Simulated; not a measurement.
Calculated with an electronic-structure code (gas phase, PBE0-D4/def2-TZVP geometries, no zero-point term in ΔE). CCSD(T)/CBS adds triple-zeta CCSD(T) − MP2 to the extrapolated MP2 energy (def2 sets, frozen cores). For Ge outer-core shells are correlated without core-valence functions, which leaves a few kJ/mol of doubt a bond. Scalar relativity is left out up to krypton. One conformer a species, not always the lowest.

Consider the redistribution: `BO[SiH2]C#C` + `[F][GeH2][SiH2]S` → `C#C[SiH2]S` + `BO[SiH2][GeH2][F]`.

`BO[SiH2]C#C`:

```xyz
10

B     1.349   -0.357   -1.722
O     1.161   -0.173   -0.399
Si    0.118    0.799    0.437
C    -1.138   -0.240    1.243
C    -1.984   -0.908    1.784
H     0.696    0.270   -2.515
H     2.177   -1.151   -2.068
H     0.900    1.515    1.467
H    -0.548    1.746   -0.489
H    -2.730   -1.501    2.262
```

`[F][GeH2][SiH2]S`:

Cartesian coordinates in Å:
```
F 0.559 2.300 -0.711
Ge -0.706 1.153 -0.337
Si 0.328 -0.670 0.810
S 1.691 -1.720 -0.458
H -1.738 1.935 0.499
H -1.313 0.751 -1.694
H -0.739 -1.560 1.342
H 1.153 -0.160 1.932
H 0.766 -2.029 -1.383
```

`C#C[SiH2]S`:

Cartesian coordinates in Å:
```
C -0.769 0.673 -2.127
C -0.236 0.388 -1.084
Si 0.563 -0.046 0.491
S -0.954 -0.973 1.673
H -1.241 0.926 -3.049
H 1.080 1.183 1.140
H 1.692 -0.973 0.236
H -0.135 -1.179 2.720
```

`BO[SiH2][GeH2][F]`:

Z-matrix (Å, degrees):
```
Si
O 1 1.657
Ge 1 2.389 2 107.9
H 1 1.485 2 108.0 3 -119.0
H 1 1.486 2 110.6 3 120.6
B 2 1.350 1 131.6 3 -108.7
F 3 1.752 1 105.2 2 61.6
H 3 1.538 1 114.8 2 -53.8
H 3 1.540 1 114.2 2 177.1
H 6 1.203 2 119.9 1 -3.1
H 6 1.197 2 117.8 1 177.3
```

```tsv
level	ΔE (kcal/mol)
MP2/def2-TZVPP	2.3
CCSD/CBS(def2)	2.5
```

Problem. What does CCSD(T)/CBS give? (An estimate is asked.)

Solution. The calculation gave: +2.5 kcal/mol. The listed levels differ from it by -0.2, 0.0 kcal/mol.

Largest T1 diagnostic among the species: 0.014.

CCSD(T)/CBS has its own doubt, a few kJ/mol and more with outer-core shells, so smaller differences from it don't rank the levels.

Wall times of runs on species here (8 to 11 atoms): PBE0-D4/def2-TZVPP single point (4 runs), 2.6 to 4.6 s each on 2 to 4 threads; PBE0-D4/def2-TZVP relaxation (4 runs), 22 s to 2.6 min each on 2 to 4 threads; PBE0-D4/def2-TZVP vibrational analysis (2 runs), 2 to 2.5 min each on 2 threads; CCSD(T)/def2-TZVPP single point (4 runs), 66 s to 6.1 min each on 2 to 4 threads. They ran on various AMD EPYC, Arm Neoverse and Intel Xeon processors. The hosts were shared, so the times are rough. The program was a development build.
